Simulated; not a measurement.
Atom: sulfur atom, S (charge 0, triplet).

Quantity: singlet-triplet gap (E(singlet) - E(triplet); the singlet is one closed-shell determinant, which may describe it poorly; each state is the SCF solution reached for its spin; for the singlet the Hartree-Fock reference is unstable and T1 is 0.012), in kJ/mol. Cores are frozen in MP2, double hybrids, RPA and coupled cluster. Open shells: UHF or UKS. Spin-orbit coupling is left out. Non-relativistic. CBS(X,Y): correlation extrapolated as X^-3; Hartree-Fock from the larger set. [CCSD(T)-MP2]/basis is that difference in the basis named.

```csv
level,program,singlet-triplet gap (kJ/mol)
HF/aug-cc-pV(D+d)Z,unnamed code,218.9
HF/aug-cc-pVTZ,unnamed code,221.3
HF/def2-TZVPPD,unnamed code,221.3
BHLYP/def2-TZVPD,unnamed code,170.2
CAM-B3LYP/def2-TZVPD,unnamed code,162.1
MP2/def2-SVPD,unnamed code,182.4
MP2/aug-cc-pVTZ,unnamed code,174.3
"MP2/CBS(aug-cc-pV(T+d)Z,aug-cc-pV(Q+d)Z)",unnamed code,166.5
RI-MP2/def2-QZVPPD,unnamed code,170.4
"RI-MP2/CBS(def2-TZVPPD,def2-QZVPPD)",unnamed code,166.7
SCS-MP2/aug-cc-pV(T+d)Z,unnamed code,155.4
SCS-MP2/aug-cc-pVQZ,unnamed code,150.0
CCSD/aug-cc-pVDZ,unnamed code,148.1
CCSD/aug-cc-pV(T+d)Z,unnamed code,139.3
CCSD/aug-cc-pV(Q+d)Z,unnamed code,137.0
"CCSD/CBS(aug-cc-pV(T+d)Z,aug-cc-pV(Q+d)Z)",unnamed code,135.2
CCSD(T)/aug-cc-pV(D+d)Z,unnamed code,137.2
CCSD(T)/aug-cc-pVTZ,unnamed code,128.2
"RI-MP2/CBS(aug-cc-pV(T+d)Z,aug-cc-pV(Q+d)Z)+[CCSD(T)-MP2]/aug-cc-pV(Q+d)Z",unnamed code,122.4
"RI-MP2/CBS(def2-TZVPPD,def2-QZVPPD)+[CCSD(T)-MP2]/def2-QZVPPD",unnamed code,122.6
"CCSD(T)/CBS(aug-cc-pV(T+d)Z,aug-cc-pV(Q+d)Z)",unnamed code,123.8
```

The program is a first-principles code.
